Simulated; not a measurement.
Basis-set extrapolation for `OC(Cl)O[SiH3]` (PBE0-D4/def2-TZVP geometry, frozen core, the Gaussian-basis code of the program). Multiplicity 1, RHF reference.

```json
{"": "HF", "def2-TZVPP": "-939.077583", "def2-QZVPP": "-939.108632"}
{"": "MP2 correlation", "def2-TZVPP": "-0.956945", "def2-QZVPP": "-1.035900"}
{"": "CCSD(T) correlation", "def2-TZVPP": "-1.038474", "def2-QZVPP": "not run"}
```

Energies in hartree. Use E(X) = E(∞) + A·exp(−7.88·√X) for Hartree–Fock and E(X) = E(∞) + B·X^(−2.97) for correlation, with X = 3 and 4, and add CCSD(T) minus MP2 of the smaller set to the MP2 limit.

Problem. What is the CCSD(T) energy at the basis-set limit?

Solution. HF limit: -939.108632 + (-0.031049) × 0.13774 = -939.11291. MP2 limit: -1.035900 + (-0.078955) × 0.74074 = -1.09439. Higher-order term: -1.038474 − (-0.956945) = -0.08153. Total: -940.28883 hartree, 453.6 kJ/mol below CCSD(T)/def2-TZVPP.

Wall times of runs on this molecule (10 atoms): PBE0-D4/def2-TZVPP single point, 3 s; CCSD(T)/def2-TZVPP single point, 2.5 min. They ran on 4 threads of Arm Neoverse V1. The hosts were shared, so the times are rough. The program was a development build.
